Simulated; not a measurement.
Input (RI-MP2/cc-pVQZ): A basis named .json is the Basis Set Exchange file of that set.

Input:
```yaml
crystal:
  periodic: [false, false, false]
  atoms:
    - {symbol: C, position_ang: [0.43253865, 1.09436672, -0.08055922]}
    - {symbol: C, position_ang: [-0.90353315, 0.83320993, 0.07923344]}
    - {symbol: C, position_ang: [-0.92830556, -0.57986504, 0.12239808]}
    - {symbol: N, position_ang: [0.28165563, -1.11793930, -0.00019936]}
    - {symbol: N, position_ang: [1.11734653, -0.05207385, -0.12591185]}
    - {symbol: H, position_ang: [-1.71798064, 1.52986959, 0.15220765]}
    - {symbol: H, position_ang: [-1.78368185, -1.22649100, 0.23838672]}
    - {symbol: H, position_ang: [2.10444773, -0.19955620, -0.23424960]}
basis:
  gaussian:
    orbitals: cc-pVQZ
    fitting: {mean_field: def2-universal-jkfit, correlation: cc-pVQZ-RIFIT.json}
magnetization: {spin_polarized: true, initial_magnetization: 1}
correlation: {method: mp2, electrons: outside_noble_gas}
```

End of the output:

```
Functional definition: HF
integrals: 0.55 GiB planned
433 factors; integrals over basis functions are off by at most 3.5e0 eV
0.74 GiB of device memory are held for the factors and their scratch space
mean field: 1.29 GiB planned
mean field evaluation 1: about -6098.0980 eV, gradient 2.3e1 eV
mean field evaluation 2: about -6100.8142 eV, gradient 1.0e1 eV
mean field evaluation 4: about -6101.4840 eV, gradient 1.5e0 eV
mean field evaluation 8: about -6101.5470 eV, gradient 4.6e-1 eV
mean field evaluation 16: about -6099.2648 eV, gradient 9.1e0 eV
mean field -6101.60959928 eV, -224.2300169539 hartree, gradient 3.0e-6 eV, S^2 0.987492; 2 other end points of the search recorded, 0 dependent functions left out
5 core orbitals not correlated
825 factors; their error is unknown
reference -6101.60959928 eV, -224.2300169539 hartree; 13, 12 occupied and 347, 348 virtual orbitals, 825 factors
second order -24.05610973 eV of doubles, -0.00000000 eV of singles
Total energy: -6125.66570900 eV, -225.1140626805 hartree
```

The determinant is spin-contaminated: <S^2> is 0.99 against 0.75 for a pure state.
